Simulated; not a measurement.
The numbers below are computed, except where a source is named.
Question: Level of theory: scalar-relativistic Kohn-Sham, LDA (Slater exchange, Perdew-Wang correlation), spin-unpolarised, spherical densities, finite nucleus; Fermi nuclear charge, rms radius of each element as measured or else 0.836 A^(1/3) + 0.57 fm (a radial shooting solver on a logarithmic mesh with Libxc functionals). Each species is in its NIST ground configuration. Rank Rf+, Hs+, Bh+, Db+, Sg+ by Delta-SCF ionisation energy (eV), largest first.

Answer: Hs+ 20.005, Bh+ 19.135, Sg+ 18.231, Db+ 17.278, Rf+ 14.045.

Timing: 10 timed runs behind this took 0.23 to 0.25 s of wall time each (median 0.24 s), on one thread (processor not recorded).
